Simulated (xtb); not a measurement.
The aim was a calculation of H$_{2}$Al$_{2}$Br$_{4}$O$_{2}$, singlet, at a GFN2-xTB geometry (such geometries of metal compounds can be far from the true shape) with GFN2-xTB with ALPB(water) (xtb).

Here is a job for xtb.
```
$ xtb mol.xyz --gfn 2 --chrg 0 --uhf 0 --alpb water --iterations 3 --json

# file mol.xyz
10

Al     1.38701009     0.11233552    -0.00946622
Al    -1.38701009    -0.11233552     0.00946622
O     -0.09847626     1.21491156    -0.01160430
H     -0.17618393     2.17359896    -0.02076126
Br     2.46872936     0.21877286     1.95431315
Br     2.44502965     0.17919805    -1.98784913
O      0.09847626    -1.21491156     0.01160430
H      0.17618393    -2.17359896     0.02076126
Br    -2.44502965    -0.17919805     1.98784913
Br    -2.46872936    -0.21877286    -1.95431315
```

What the program printed (banner, timings and long lists left out):

```
          :  Broyden damping             0.4000000          :
          :  net charge                          0          :
          :  unpaired electrons                  0          :
ERROR STOP

Error termination. Backtrace:
          ...................................................

 iter      E             dE          RMSdq      gap      omega  full diag
   1    -28.0702995 -0.280703E+02  0.114E+01    7.11       0.0  T
   2    -28.2056716 -0.135372E+00  0.113E+01    5.91       1.0  T
   3    -28.2276746 -0.220030E-01  0.709E+00    5.92       1.0  T

   *** convergence criteria cannot be satisfied within 3 iterations ***

         #    Occupation            Energy/Eh            Energy/eV
      -------------------------------------------------------------
         1        2.0000           -0.7859401             -21.3865
       ...           ...                  ...                  ...
        18        2.0000           -0.3833489             -10.4315
        19        2.0000           -0.3811360             -10.3712
        20        2.0000           -0.3805164             -10.3544
        21        2.0000           -0.3801386             -10.3441
        22        2.0000           -0.3790474             -10.3144
        23        2.0000           -0.3731490             -10.1539
        24        2.0000           -0.3720627             -10.1243 (HOMO)
        25                         -0.1543523              -4.2001 (LUMO)
        26                         -0.1204683              -3.2781
        27                         -0.1011029              -2.7511
        28                         -0.0868417              -2.3631
        29                         -0.0667269              -1.8157
       ...                                ...                  ...
        64                          3.0281943              82.4014
      -------------------------------------------------------------
                  HL-Gap            0.2177104 Eh            5.9242 eV
             Fermi-level           -0.2632075 Eh           -7.1622 eV

########################################################################
[ERROR] Program stopped due to fatal error
-3- Single point calculation terminated
-2- xtb_calculator_singlepoint: Electronic structure method terminated
-1- scf: Self consistent charge iterator did not converge
########################################################################

abnormal termination of xtb
```

Find the mistake and give the fix.

--iterations 3 is too few SCF cycles. The run doesn't converge: `-1- scf: Self consistent charge iterator did not converge`. Mend: leave the default.
```diff
-$ xtb mol.xyz --gfn 2 --chrg 0 --uhf 0 --alpb water --iterations 3 --json
+$ xtb mol.xyz --gfn 2 --chrg 0 --uhf 0 --alpb water --json
```
The mended run converges to -28.14047 Eh.
